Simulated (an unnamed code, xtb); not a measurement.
CH2BrClSi: 4 structures ranked

4 gas-phase structures of CH2BrClSi, found in a search over its isomers (lower ones may exist). Each was relaxed with GFN2-xTB:

A. `ClC[Si]Br`, a singlet
B. `Cl/[SiH]=C/Br`, a singlet
C. `C=[Si](Cl)Br`, a singlet
D. `Cl[Si]CBr`, a singlet

Task: Which do you expect lowest at r2SCAN-D4/def2-SVP, and how would the others follow?

Result: Calculated order at r2SCAN-D4/def2-SVP: C (0.0), D (93.2), A (102.2), B (140.0) kJ/mol.

Energies above the lowest of each column, in kJ/mol; the last columns are at PBE0-D3(BJ)/def2-SVP geometries and were run for some of them only (a dash: not run or not comparable):

```tsv
structure	GFN2-xTB	HF/STO-3G	r2SCAN-D4/def2-SVP	PBE0-D3(BJ)/def2-SVP	CCSD(T)/def2-TZVP
C	0.0	95.1	0.0	0.0	0.0
D	79.4	0.0	93.2	88.6	92.7
A	72.2	31.2	102.2	97.8	106.1
B	103.9	203.6	140.0	–	–
```

CCSD(T)/def2-TZVP puts C lowest of those it was run on; HF/STO-3G picks D. Flexible structures stand in one conformer each, not always the lowest. Frequencies (PBE0-D3(BJ)/def2-SVP) were run for A, C, D alone.

Over these structures GFN2-xTB departs from r2SCAN-D4/def2-SVP by 13.0 kJ/mol on average once a common shift is removed. The r2SCAN-D4/def2-SVP energy: about 0.82 s on a shared host (unnamed code, xtb 6.7.1).

Hardware for the timed runs behind this: 2 threads of Intel Xeon 6975P-C (Granite Rapids). The machines were shared, and the unnamed code was a development build.
